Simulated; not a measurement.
Program: an electronic-structure code.

input.yaml

```yaml
crystal:
  periodic: [false, false, false]
  atoms:
    - { symbol: Si, position_ang: [-0.232304, 0.313619, 0.047927] }
    - { symbol: Si, position_ang: [-0.03184, 0.252075, 2.395498] }
    - { symbol: H, position_ang: [-1.285873, -0.225662, 3.052733] }
    - { symbol: H, position_ang: [1.043491, -0.741803, 2.776417] }
    - { symbol: H, position_ang: [0.390194, 1.551737, 3.000636] }
    - { symbol: H, position_ang: [1.114407, 0.665047, -0.509094] }
    - { symbol: H, position_ang: [-1.202485, 1.376944, -0.336537] }
    - { symbol: O, position_ang: [-0.821758, -1.133313, -0.511217] }
    - { symbol: H, position_ang: [-0.370681, -1.906471, -0.142218] }
    - { symbol: F, position_ang: [0.801534, -2.696647, 1.121365] }
    - { symbol: H, position_ang: [0.994516, -2.124927, 1.832589] }
basis:
  gaussian: { orbitals: def2-SVP }
hamiltonian:
  xc: pbe0
  dispersion: d4
neb:
  order_check: false
  images: 5
  f_tol: 0.03
  max_iterations: 8
  optimiser: lbfgs
  climbing: true
  final_atoms:
    - { symbol: Si, position_ang: [-0.232304, 0.313619, 0.047927] }
    - { symbol: Si, position_ang: [-0.03184, 0.252075, 2.395498] }
    - { symbol: H, position_ang: [-1.285873, -0.225662, 3.052733] }
    - { symbol: H, position_ang: [1.043491, -0.741803, 2.776417] }
    - { symbol: H, position_ang: [0.390194, 1.551737, 3.000636] }
    - { symbol: H, position_ang: [1.114407, 0.665047, -0.509094] }
    - { symbol: H, position_ang: [-1.202485, 1.376944, -0.336537] }
    - { symbol: O, position_ang: [-0.821758, -1.133313, -0.511217] }
    - { symbol: H, position_ang: [-0.370681, -1.906471, -0.142218] }
    - { symbol: F, position_ang: [0.801534, -2.696647, 1.121365] }
    - { symbol: H, position_ang: [0.994516, -2.124927, 1.832589] }
  initial_path: idpp
```

Command:

```bash
$ dft run input.yaml --threads 2 --pin off --max-ram 3072MiB --backend cpu --events-out ev --progress --plain --runs-dir out
```

Problem. Does this input run?

Solution. The input was rejected before any iteration.

```
Error: invalid value for `neb.final_atoms`: is identical to crystal.atoms — the two endpoints must differ for a path to exist
```

The PBE0-D4/def2-SVP path search behind this (11 atoms in its input) lasted 0.02 s of wall time on 2 threads of Arm Neoverse V2. The host was shared, and the program was a development build.
